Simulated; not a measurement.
All-electron atom: Cm V in [Rn] 5f6.

Calculated with a radial shooting solver on a logarithmic mesh with Libxc functionals: scalar-relativistic Kohn-Sham, AM05, spin-polarised, spherical densities, finite nucleus; open shells are filled with parallel spins first (spin-orbit coupling, left out, can overturn this in heavy ions); Fermi nuclear charge, rms radius 5.8153 fm.

Energy parts (eV):
total: -848511.29
kinetic: 1015062.59
electron-nucleus: -2160064.08
Hartree: 309941.87
exchange-correlation: -13451.67

Orbitals (lengths in bohr, moments of r in powers of bohr; <r^-3> diverges for s and p1/2; r(max) is where P^2 peaks; r(90%) holds 90 % of the orbital's charge):
orbital  occ.  eigenvalue (eV)  <r^-3>  r(90%)       <r^4>    r(max)
1s up       1        -128655.4       -  0.0238   1.560e-07  0.007516
1s down     1        -128655.4       -  0.0238   1.560e-07  0.007516
2s up       1        -24495.80       -  0.0841  0.00002091   0.04522
2s down     1        -24495.76       -  0.0841  0.00002090   0.04522
2p up       3        -20061.24   56990  0.0830  0.00001987   0.03910
2p down     3        -20061.21   56990  0.0830  0.00001986   0.03910
3s up       1        -6303.544       -   0.204   0.0007356    0.1283
3s down     1        -6302.788       -   0.204   0.0007355    0.1283
3p up       3        -5084.615   14050   0.215   0.0009056    0.1321
3p down     3        -5083.825   14060   0.215   0.0009054    0.1321
3d up       5        -4091.600    1501   0.203   0.0007029    0.1082
3d down     5        -4090.965    1501   0.203   0.0007027    0.1082
4s up       1        -1678.377       -   0.428     0.01454    0.2850
4s down     1        -1677.833       -   0.428     0.01454    0.2850
4p up       3        -1280.607    3783   0.467     0.02062    0.3067
4p down     3        -1280.111    3782   0.467     0.02060    0.3067
4d up       5        -903.2710   371.4   0.495     0.02555    0.3093
4d down     5        -902.7221   371.4   0.495     0.02551    0.3093
4f up       7        -511.9834   84.57   0.505     0.02742    0.2660
4f down     7        -511.1957   84.58   0.504     0.02732    0.2661
5s up       1        -415.4443       -   0.865      0.2471    0.5853
5s down     1        -412.9955       -   0.863      0.2449    0.5846
5p up       3        -289.5462   943.6   0.983      0.4112    0.6525
5p down     3        -286.4616   951.8   0.981      0.4070    0.6513
5d up       5        -163.1728   77.15    1.16      0.8001    0.7316
5d down     5        -159.5228   77.95    1.16      0.7954    0.7293
5f up       6         -47.6865   9.407    1.77       4.331    0.9085
5f down     0         -44.0212   9.237    1.82       4.886    0.9063
6s up       1         -96.2756       -    1.86       5.254     1.221
6s down     1         -92.8640       -    1.88       5.488     1.227
6p up       3         -64.3663   170.4    2.26       11.45     1.449
6p down     3         -61.8744   161.4    2.30       12.26     1.464
6d up       0         -34.7175   9.464    3.14       41.65     1.908
6d down     0         -33.4682   8.652    3.23       46.12     1.947
7s up       0         -32.3871       -    3.98       109.9     2.664
7s down     0         -31.7193       -    4.04       117.0     2.708
7p up       0         -24.2562   36.92    4.86       244.3     3.274

The highest occupied level is 5f up at -47.686 eV. Spin moment in Bohr magnetons: 6. The density falls to 0.001 e/bohr^3 at r = 3.27 bohr. For comparison, the ionisation energy in NIST's Atomic Spectra Database is 51 eV (theoretical). In exact Kohn-Sham theory the highest level is minus the ionisation energy, but local and semilocal functionals leave it too shallow, through self-interaction and a potential that decays too fast; potentials with the right tail come closer. The electron density at the nucleus is 9.622e+06 e/bohr^3 (large components only). The spin density at the nucleus is -13.75 e/bohr^3 (1s 0.06, 2s -3.91, 3s -19.01, 4s 14.67, 5s -72.44, 6s 66.88).

The calculation behind this needed 0.39 s of wall time on one thread (processor not recorded).
